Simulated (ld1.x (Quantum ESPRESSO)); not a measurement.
# u(r) = r·R(r): atom against pseudo-atom (Ra (Z = 88))

Columns: radius, all-electron u(r) and pseudo u(r) of the 6d shell (level -2.58 eV) of radium in the configuration [Xe] 4f14 5d10 6s2 6p6 6d0 7s1.75 7p0; LDA (PZ), scalar-relativistic, TM scheme, ld1.x (Quantum ESPRESSO) 7.5.

| r (bohr) | all-electron | pseudo |
| --- | --- | --- |
| 0.190 | -0.0457 | -0.0008 |
| 0.380 | -0.0807 | -0.0063 |
| 0.570 | 0.1334 | -0.0205 |
| 0.760 | 0.2198 | -0.0461 |
| 0.950 | 0.1707 | -0.0844 |
| 1.140 | 0.0565 | -0.1344 |
| 1.330 | -0.0728 | -0.1935 |
| 1.520 | -0.1924 | -0.2577 |
| 1.710 | -0.2927 | -0.3221 |
| 1.900 | -0.3719 | -0.3818 |
| 2.090 | -0.4313 | -0.4330 |
| 2.280 | -0.4738 | -0.4731 |
| 2.470 | -0.5021 | -0.5014 |
| 2.660 | -0.5191 | -0.5189 |
| 2.850 | -0.5273 | -0.5272 |
| 3.040 | -0.5285 | -0.5285 |
| 3.230 | -0.5244 | -0.5244 |
| 3.420 | -0.5162 | -0.5162 |
| 3.610 | -0.5051 | -0.5051 |
| 3.800 | -0.4916 | -0.4916 |
| 3.990 | -0.4765 | -0.4765 |
| 4.180 | -0.4601 | -0.4601 |
| 4.370 | -0.4429 | -0.4429 |
| 4.560 | -0.4251 | -0.4251 |
| 4.750 | -0.4070 | -0.4070 |
| 4.940 | -0.3888 | -0.3888 |

Q: How many radial nodes do the two functions have?

A: The all-electron 6d function has n − l − 1 = 3 (the table is too coarse to show those close to the nucleus); the pseudo-wave has 0, since the states of the same l below it are removed with the core.

Q: At about which radius was the pseudo-wave matched?

A: 3.15 bohr. The columns agree to 0.0005 from 2.66 bohr on; several derivatives are matched, so the curves merge somewhat inside the radius.

Q: Is the pseudo-wave norm-conserving?

A: Yes: the TM scheme keeps the norm inside the radius equal to the all-electron one, which fixes the energy derivative of the logarithmic derivative at the level.

Cost: the calculation behind this took 3.5 s of wall time on one thread (processor not recorded).
